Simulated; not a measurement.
C2H6F2Ge (`[CH3][GeH]([F])[CH2]F`), relaxed with RKS PBE0-D4/def2-TZVP in the Gaussian-basis code of the program from a PBE-D4/def2-SVP geometry. The force threshold is 0.005 eV/Å; the program also tests the step.

Total charge 0; spin multiplicity 1.

Start:

```xyz
11

C    -1.238    0.628    0.881
Ge   -0.308    0.026   -0.723
F     0.068    1.463   -1.685
C     1.434   -0.780   -0.223
F     1.959   -0.083    0.860
H    -1.707   -0.233    1.397
H    -0.498    1.092    1.560
H    -2.022    1.366    0.626
H    -1.130   -0.898   -1.667
H     2.143   -0.731   -1.079
H     1.300   -1.851    0.054
```

(1) By how much does the energy fall, and how many steps does the optimiser take? (Estimate.)

(2) Which bonds change most? (An estimate is asked.)

(3) Give the relaxed structure. (Estimate.)

Answers

(1) The program gave: 1.12 kcal/mol, in 10 steps, 1 of them rejected.

(2) Computed: Ge2–F3 from 1.770 to 1.749 Å; C4–H11 from 1.114 to 1.095 Å; C4–H10 from 1.113 to 1.094 Å; C1–H7 from 1.107 to 1.090 Å.

(3) The program gave:
```xyz
11

C    -1.248    0.652    0.877
Ge   -0.295    0.034   -0.687
F     0.099    1.452   -1.632
C     1.430   -0.806   -0.240
F     1.970   -0.220    0.894
H    -1.587   -0.197    1.474
H    -0.583    1.266    1.485
H    -2.113    1.243    0.577
H    -1.112   -0.866   -1.634
H     2.135   -0.681   -1.067
H     1.304   -1.877   -0.048
```

Wall time of a run on this molecule (11 atoms): PBE0-D4/def2-TZVP relaxation, 51 s. It ran on 4 threads of Arm Neoverse V1. The host was shared, so the time is rough. The program was a development build.
